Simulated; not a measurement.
Task: The mean radii <r> (bohr) of the occupied orbitals of an atom or ion are listed with their occupations. All-electron calculation, Dirac Kohn-Sham, PBEsol, spin-unpolarised, spherical densities, finite nucleus; Fermi nuclear charge, rms radius of each element as measured or else 0.836 A^(1/3) + 0.57 fm. Program: a radial shooting solver on a logarithmic mesh with Libxc functionals.

| orbital | occ. | <r> |
|---|---|---|
| 1s1/2 | 2 | 0.01052 |
| 2s1/2 | 2 | 0.04320 |
| 2p1/2 | 2 | 0.03387 |
| 2p3/2 | 4 | 0.04655 |
| 3s1/2 | 2 | 0.1139 |
| 3p1/2 | 2 | 0.1056 |
| 3p3/2 | 4 | 0.1282 |
| 3d3/2 | 4 | 0.1095 |
| 3d5/2 | 6 | 0.1158 |
| 4s1/2 | 2 | 0.2447 |
| 4p1/2 | 2 | 0.2405 |
| 4p3/2 | 4 | 0.2823 |
| 4d3/2 | 4 | 0.2741 |
| 4d5/2 | 6 | 0.2855 |
| 4f5/2 | 6 | 0.2654 |
| 4f7/2 | 8 | 0.2707 |
| 5s1/2 | 2 | 0.4875 |
| 5p1/2 | 2 | 0.4971 |
| 5p3/2 | 4 | 0.5804 |
| 5d3/2 | 4 | 0.6186 |
| 5d5/2 | 6 | 0.6443 |
| 6s1/2 | 2 | 1.007 |
| 6p1/2 | 2 | 1.080 |
| 5f5/2 | 5.14286 | 0.7686 |
| 5f7/2 | 6.85714 | 0.7862 |
| 6p3/2 | 4 | 1.298 |
| 6d3/2 | 2 | 1.651 |
| 6d5/2 | 3 | 1.743 |
| 7s1/2 | 1 | 2.317 |
| 7p1/2 | 0.666667 | 2.667 |
| 7p3/2 | 1.33333 | 3.200 |

Name the element and its charge. Open shells, if any, are shared by 2j + 1.

Result: Z = 108, hassium, charge +2: Hs2+ in [Rn] 5f12 6d5 7s1 7p2. The 1s radius gives Z: for a bare nucleus <r> = (2 gamma + 1)/(2Z) with gamma = sqrt(1 - (Z/c)^2), 0.01033 bohr for Z = 108, and screening makes it slightly larger (0.01052 here). The occupations add up to 106, and the charge is Z minus that.

Time and hardware: the calculation behind this took 0.2 s of wall time on one thread of Arm Neoverse V2. The host was shared, so the time is rough.
